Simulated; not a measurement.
Results of a calculation; reference values are marked as such.
Polarisability of the lawrencium ion Lr+, [Rn] 5f14 7s2, at imaginary frequency. Code: a radial shooting solver on a logarithmic mesh with Libxc functionals. Model: scalar-relativistic Kohn-Sham, LB94 model potential, spin-unpolarised, spherical densities, finite nucleus; Fermi nuclear charge, rms radius 5.95 fm (estimated from 0.836 A^(1/3) + 0.57 fm). Response by self-consistent Sternheimer equations with the Hartree and adiabatic LDA kernel, the relativistic mass of each level held fixed and spin-orbit coupling left out.

w (hartree),alpha1(iw) (bohr^3),alpha2(iw) (bohr^5)
0.00266,37.84,533.4
0.0143,37.74,528.2
0.0360,37.23,501.9
0.0697,35.69,437.0
0.118,32.34,343.6
0.186,26.93,253.9
0.280,20.42,182.2
0.413,14.40,125.6
0.605,9.790,81.16
0.892,6.572,48.73
1.35,4.306,27.17
2.12,2.627,13.83
3.59,1.384,6.065
6.94,0.5498,2.013
17.5,0.1242,0.3788

Static values: alpha1 = 37.84 bohr^3 (5.607 angstrom^3; uncoupled 65.31), alpha2 = 533.5 bohr^5, alpha3 = 4224 bohr^7. C6 = 363.2, C8 = 18680, triple-dipole C9 = 9358 atomic units. One-pole (London) frequency 4 C6 / (3 alpha1^2) = 0.338 hartree, against 0.591 for minus the highest occupied eigenvalue.

Cost: the calculation behind this took 2.4 s of wall time on one thread (processor not recorded).
